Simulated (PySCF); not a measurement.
**A series of derivatives of [SiH3]CC[SiH2]CCl**

Parent skeleton `[SiH3:1][CH2:2][CH2:3][SiH2:4][CH2:5][Cl:6]`; one hydrogen on atom 5 is replaced by X. Hydrogens on one atom are averaged.

- GIAO PBE0/pcSseg-1 shieldings
- geometry: GFN2-xTB
- program: PySCF 2.14
- gas phase, one averaged value for each set of equivalent atoms, a single conformation, non-relativistic Hamiltonian

Chemical shifts δ = σref − σ; 29Si and 13C and 1H against TMS; 35Cl against HCl, all at this level.

Parent (X = H): Si1 -71.6, C2 5.5, C3 8.8, Si4 -38.4, C5 31.1, Cl6 22.5, H(Si1) 3.86, H(C2) 1.08, H(C3) 1.37 ppm. Effects are Δδ = δ(X) − δ(H), positive for deshielding.

Known members:
```
  X   Si1    C2    C3    Si4     C5     Cl6  H(Si1)  H(C2)  H(C3)
CF3  +6.1  -1.0  +2.1   +7.4  +15.9   +67.8   +0.03  -0.48  -0.39
 Cl  +5.8  -1.6  +0.9  +16.1  +39.3  +195.1   +0.03  -0.47  -0.46
```

Four more derivatives gave (Δδ, ppm):
```
compound   Si1    C2    C3    Si4     C5     Cl6  H(Si1)  H(C2)  H(C3)
       1  +1.2  -0.5  -3.8   +1.4  +26.2   +98.0   -0.02  +0.05  +0.08
       2  +5.5  -0.4  +0.2   +4.5  +22.1  +104.8   +0.04  -0.39  -0.42
       3  +5.5  -2.7  +0.4  +15.5  +34.6  +140.4   -0.03  -0.61  -0.58
       4  +5.7  -1.0  +0.1  +11.4  +17.9  +110.8   +0.06  -0.42  -0.27
```

Their substituents are C(S)CH3, CH2CN, CH2F, cPr. Which is which?

Answers

1: X = cPr ([SiH3]CC[SiH2][C@@H](Cl)C1CC1); 2: X = CH2F (FC[C@H](Cl)[SiH2]CC[SiH3]); 3: X = C(S)CH3 (CC(=S)[C@H](Cl)[SiH2]CC[SiH3]); 4: X = CH2CN (N#CC[C@H](Cl)[SiH2]CC[SiH3]).

Time and hardware: 7 timed runs behind this (PBE0/pcSseg-1 NMR shielding; inputs of 17 to 24 atoms) needed 35 to 90 s of wall time each (median 56 s), on one thread of Arm Neoverse N1 or Arm Neoverse V2. The hosts were shared, so the times are rough.
